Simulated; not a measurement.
Computed with an electronic-structure code on PBE0-D4/def2-TZVP structures; ΔE is electronic, products minus reactants. CCSD(T)/CBS adds triple-zeta CCSD(T) − MP2 to the extrapolated MP2 energy (def2 sets, frozen cores). This one scheme is used for every species. DFT in def2-TZVPP. One conformer a species, not always the lowest.

`C=C(F)Cl` + `[SiH3]S` → `C=C(F)S[SiH3]` + HCl  (substitution at a C–Cl bond)

(1) Is it downhill or uphill in electronic energy at CCSD(T)/CBS, and by how much? (Best estimate.)

(2) What do these levels give: r2SCAN, PBE0, HF/def2-TZVPP, SCS-MP2/def2-TZVPP, HF/def2-QZVPP, MP2/def2-QZVPP? (Best estimate.)

Largest T1 diagnostic among the species: 0.013.

Results:

(1) The program gave: Downhill: ΔE = -0.21 eV.

(2) The calculation gave: r2SCAN -0.16, PBE0 -0.13, HF/def2-TZVPP -0.11, SCS-MP2/def2-TZVPP -0.19, HF/def2-QZVPP -0.11, MP2/def2-QZVPP -0.22 eV.

In def2-TZVPP, CCSD(T) changes the Hartree–Fock value by −0.09 eV (the triples alone add −0.02 eV) and MP2 changes it by −0.11 eV. The D4 term adds −0.07 eV with B3LYP and −0.04 eV with PBE0; it sums over pairs of atoms, weighted by their polarisabilities, and B3LYP, whose exchange is more repulsive, gets the larger term.

B3LYP here is the variant with VWN-RPA as its local correlation; programs differ in this.

Wall times of runs on species here (2 to 6 atoms): CCSD(T)/def2-QZVPP single point, 0.95 s; PBE0-D4/def2-TZVP vibrational analysis (3 runs), 1.5 to 73 s each. They ran on 2 threads (processor not recorded). The program was a development build.
